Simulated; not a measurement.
All-electron atom: Rg V in [Rn] 5f14 6d(3/2: 4, 5/2: 2) 7s1 (not the ground configuration). Method: Dirac Kohn-Sham, relativistic LDA (MacDonald-Vosko exchange, VWN5 correlation), spin-unpolarised, spherical densities, finite nucleus; Fermi nuclear charge, rms radius 6.05 fm (estimated from 0.836 A^(1/3) + 0.57 fm); computed with a radial shooting solver on a logarithmic mesh with Libxc functionals.

Spin-orbit splittings of the eigenvalues, e(l+1/2) - e(l-1/2), with zeta = 2 splitting/(2l+1) and mean radii in bohr:

shell  occ.  splitting (eV)  zeta (eV)  <r> j=l-1/2  <r> j=l+1/2
2p        6           10090       6729      0.03212      0.04524
3p        6            2439       1626       0.1009       0.1242
3d       10           425.5      170.2       0.1059       0.1123
4p        6           692.8      461.9       0.2294       0.2723
4d       10           113.9      45.58       0.2635       0.2750
4f       14           33.55      9.585       0.2542       0.2595
5p        6           197.8      131.8       0.4712       0.5563
5d       10           28.36      11.35       0.5893       0.6152
5f       14           5.855      1.673       0.7209       0.7383
6p        6           40.57      27.05        1.019        1.240
6d        6           3.667      1.467        1.546        1.629

Cost: the calculation behind this needed 0.19 s of wall time on one thread (processor not recorded).
